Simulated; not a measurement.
Species: Fl. Configuration: [Rn] 5f14 6d10 7s2 7p2 (a chosen configuration; the ground configuration is not known). Method: scalar-relativistic Kohn-Sham, PBE, spin-polarised, spherical densities, finite nucleus; open shells are filled with parallel spins first (spin-orbit coupling, left out, can overturn this in heavy ions); Fermi nuclear charge, rms radius 6.1 fm (estimated from 0.836 A^(1/3) + 0.57 fm); computed with a radial shooting solver on a logarithmic mesh with Libxc functionals.

Normalised radial functions P(r) = r R(r), r in bohr:

| r | 6p down |
|---|---|
| 0.001168 | 0.0087 |
| 0.001888 | 0.0178 |
| 0.003076 | 0.0360 |
| 0.005011 | 0.0703 |
| 0.008162 | 0.1284 |
| 0.01319 | 0.2042 |
| 0.02149 | 0.2500 |
| 0.03501 | 0.1388 |
| 0.05703 | -0.1867 |
| 0.09216 | -0.3046 |
| 0.1501 | 0.2593 |
| 0.2446 | 0.2626 |
| 0.3984 | -0.6380 |
| 0.6439 | 0.2607 |
| 1.049 | 1.1553 |
| 1.709 | 0.4827 |
| 2.784 | 0.0485 |
| 4.499 | 0.0009 |
| 7.329 | 0.0000 |
| 11.94 | 0.0000 |

6p down: eigenvalue -77.395 eV, 4 radial nodes at r = 0.0442, 0.125, 0.279, 0.594 bohr, <r> = 1.11 bohr, 90 % of the charge inside 1.57 bohr.

Run time: the calculation behind this took 0.38 s of wall time on one thread (processor not recorded).
